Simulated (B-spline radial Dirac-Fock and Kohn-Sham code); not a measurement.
Run log: Hs⁵⁺

ΔSCF core binding energies without Breit or QED terms, calculated with a radial B-spline solver. Keys: rel is the Hamiltonian (dirac, or spin-free x2c and nr, where L3 and M5 stand for the whole 2p and 3d shells), method is hf or an exchange,correlation pair (spin-unpolarised, also for the hole states), nuc the nuclear model, radius_factor scales its radius, rmax is the box in bohr, h the logarithmic mesh step, order the B-spline order, points the quadrature points per cell, c_factor scales the speed of light, and damp, ndamp, maxit and tol steer the iteration. The run stops when the commutator error falls below 10·tol·max(1, Z/10), or the numerical noise floor, and the energy has settled to about 1e-8 Ha; the virial ratio is −V/T.

Input (task.json):

```json
{"items": [{"Z": 108, "q": 5, "cfg": [[1, 0, 2], [2, 0, 2], [2, 1, 6], [3, 0, 2], [3, 1, 6], [3, 2, 10], [4, 0, 2], [4, 1, 6], [4, 2, 10], [4, 3, 14], [5, 0, 2], [5, 1, 6], [5, 2, 10], [5, 3, 14], [6, 0, 2], [6, 1, 6], [6, 2, 3]], "A": 269, "rrms": 5.9666, "do": "settings", "holes": ["K", "L3", "M5"],
  "settings": [{"rel": "dirac", "method": "hf", "nuc": "fermi", "radius_factor": 1.0, "rmax": 45.0, "h": 0.3, "order": 8, "points": 10, "c_factor": 1.0, "maxit": 60, "damp": 0.0, "ndamp": 3, "tol": 1e-08}]}]}
```

Command: `python xray2_run.py task.json out`

Ground-state iterations:

```
iter   energy (Ha)        error
   1   -42821.07205826  7.50e+00
   2   -42831.08622664  3.54e-01
   3   -42831.76835373  2.63e-01
   4   -42832.00161055  2.08e-01
   5   -42832.11106936  1.82e-01
   6   -42832.53465973  4.76e-03
   7   -42832.53487542  6.85e-04
   8   -42832.53487977  4.39e-05
   9   -42832.53487979  1.01e-05
  10   -42832.53487979  2.11e-07
```

The ground state converged in 10 iterations, with total energy -42832.53488 Ha, virial ratio 1.72911 and highest orbital energy -61.20 eV. ΔSCF binding energies: K (1s) 174416.4 eV, L3 (2p3/2) 25157.2 eV, M5 (3d5/2) 5659.1 eV.
